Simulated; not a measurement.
Results of a calculation; reference values are marked as such.
Kinetic energies: the exact non-interacting value of the Kohn-Sham orbitals and orbital-free approximations, in hartree. Species: Fr [Rn] 7s1; Yb+ [Xe] 4f14 6s1; Cs+ [Xe]; Ti4+ [Ar]; Lu2+ [Xe] 4f14 6s1. Code: a radial shooting solver on a logarithmic mesh with Libxc functionals. Model: non-relativistic Kohn-Sham, LDA (Slater exchange, Perdew-Wang correlation), spin-polarised, spherical densities, point nucleus. Every spin shell is full or empty, so the densities are truly spherical. Functionals are evaluated on that one density, not self-consistently.

functional           Fr      Yb+      Cs+     Ti4+     Lu2+
exact           22463.6  13382.6  7546.60  842.765  13842.2
Thomas-Fermi      21458    12728   7156.3   784.85    13169
von Weizsacker   7724.8   4959.0   3037.0   465.85   5104.6
TF + vW           29182    17687    10193   1250.7    18274
TF + vW/9         22316    13279   7493.8   836.61    13736
TF + vW/5         23003    13720   7763.7   878.01    14190
APBEK             22477    13379   7553.2   843.73    13840
revAPBEK          22506    13399   7565.9   846.24    13860
Perdew 92         22318    13280   7494.4   836.71    13737
Pearson           22284    13256   7477.5   830.79    13713
LKT               25925    15614   8938.6   1070.5    16139
PG1               25160    15123   8637.7   1025.3    15633
Ernzerhof         22361    13309   7513.5   840.96    13767

Run times: 5 timed runs behind this took 0.24 to 0.57 s of wall time each (median 0.54 s), on one thread (processor not recorded).
